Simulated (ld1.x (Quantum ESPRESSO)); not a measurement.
## Bk: one change to a TM potential, before and after

berkelium (Bk), norm-conserving Troullier–Martins (Kleinman–Bylander form), made with ld1.x (Quantum ESPRESSO) 7.5 (PBEsol, scalar-relativistic). Core [Rn], reference 5f9 6d0 7s1.5 7p0 (charge +0.5). Waves: 7p (bound, empty): rc 3.35 bohr; 6d (bound, empty): rc 4.20 bohr; 5f (bound): rc 1.00 bohr; 7s (bound): rc 2.55 bohr. Local part: the s channel. Core correction: none.

Change: fully relativistic.

Cutoffs: the cutoffs (Ry, on a coarse ladder) from which the occupation-weighted sum of valence levels, in a spherical-Bessel basis at the reference potential, stays within 10 and 1 mRy of its value at 400 Ry; they do not see the model core or the augmentation charge, which bear on the density cutoff. Errors are all-electron minus pseudo energies relative to the spin-unpolarised reference configuration.

Q: What does the change do?

A: The potential gets neither clearly harder nor softer (200 Ry and 230 Ry → 200 Ry and 230 Ry); a bound ghost appears in p, which as a rule spoils a file; of the 7 tests that both files solve, the error grows in 1 and shrinks in 1 by more than 15 % and 0.3 meV (median size 83.4 → 81.2 meV).

```csv
quantity,base,changed
"cutoff, loose",200 Ry,200 Ry
"cutoff, tight",230 Ry,230 Ry
bound ghosts,none,p3/2
"error for 5f9 6d0 7s2 7p0, meV [ΔE -2.61 → -2.63 eV]",+4.5,+2.2
"error for 5f9 6d0 7s1 7p0, meV [ΔE 3.93 → 3.95 eV]",+3.9,+7.0
"error for 5f9 6d0 7s0 7p0, meV [ΔE 16.03 → 16.06 eV]",+179,+186
"error for 5f9 6d0 7s1 7p1, meV [ΔE 0.61 → 0.54 eV]",+7.6,+7.8
"error for 5f8 6d1 7s1 7p0, meV [ΔE 8.88 → 8.63 eV]",-599,-624
"error for 5f9 6d0 7s0 7p1, meV [ΔE 8.15 → 8.06 eV]",+83,+81
"error for 5f7 6d0 7s0 7p0, meV [ΔE 80.30 → 79.67 eV]",-4614,-4609
s: phases at 4.57 bohr within 0.05 rad from the reference energy up to (Ry; the scan ends near 5),0.4,0.3
```

Base: These tests converged, but a pseudo level misses the all-electron one widely, so the file describes the atom poorly there or has found another state: 5f7 6d0 7s0 7p0: 5f by 5.1 eV (a node warning on the way). Changed file: These tests converged, but a pseudo level misses the all-electron one widely, so the file describes the atom poorly there or has found another state: 5f7 6d0 7s0 7p0: 5f by 5.1 eV (a node warning on the way). A true bound ghost makes a file unfit for plane-wave use even where its test errors are small: the radial tests pick states by their node count and pass the ghost by.

Of two timed runs behind this, the shorter took 5.6 s of wall time and the longer 7.4 s, on one thread (processor not recorded).
